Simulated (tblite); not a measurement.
Computed values, GFN2-xTB/tblite, gas phase, harmonic and unscaled. The method is semi-empirical: single wavenumbers can be off by several per cent or more. Modes of hydrogen on phosphorus and silicon can be 10 to 20 % off. One conformer each. Thermal functions are those of the rigid rotor and harmonic oscillator, without mixing of conformers.

Question: Order these by their zero-point energy, highest first (kJ/mol).
A. `C#C[P-]C[SiH3]`
B. `C=C(C)O[SiH-]O[SiH3]`
C. `N[Si@]1(P)CCC2(CC2)[SiH2]1`
D. `C=C(C)C1=C(F)[Si@@H](OC)C1`
E. `CC(=O)O[SiH2]CN[SiH3]`

Answer: C (463.1), D (420.8), E (352.3), B (281.2), A (176.5).

| SMILES | atoms | mass (u) | symmetry number | modes under 300 cm⁻¹ | ZPE (kJ/mol) | S translation (J/(mol K)) | S rotation | S vibration | S | Cp |
| --- | --- | --- | --- | --- | --- | --- | --- | --- | --- | --- |
| N[Si@]1(P)CCC2(CC2)[SiH2]1 | 23 | 175.04 | 1 | 11 | 463.1 | 173.3 | 128.2 | 173.3 | 474.8 | 214.3 |
| C=C(C)C1=C(F)[Si@@H](OC)C1 | 21 | 158.06 | 1 | 11 | 420.8 | 172.0 | 127.2 | 166.9 | 466.1 | 193.0 |
| CC(=O)O[SiH2]CN[SiH3] | 19 | 149.03 | 1 | 9 | 352.3 | 171.3 | 125.9 | 180.5 | 477.6 | 188.5 |
| C=C(C)O[SiH-]O[SiH3] | 16 | 133.01 | 1 | 8 | 281.2 | 169.8 | 122.3 | 154.3 | 446.5 | 164.1 |
| C#C[P-]C[SiH3] | 11 | 101.00 | 1 | 5 | 176.5 | 166.4 | 114.9 | 91.8 | 373.1 | 125.5 |

Entropies and Cp are for 298.15 K and 1 bar.

Cost: 5 timed runs behind this (GFN2-xTB harmonic vibrations; inputs of 11 to 23 atoms) took 0.28 to 1.8 s of wall time each (median 1 s), on one thread of various Arm Neoverse and Intel Xeon processors. The hosts were shared, so the times are rough.
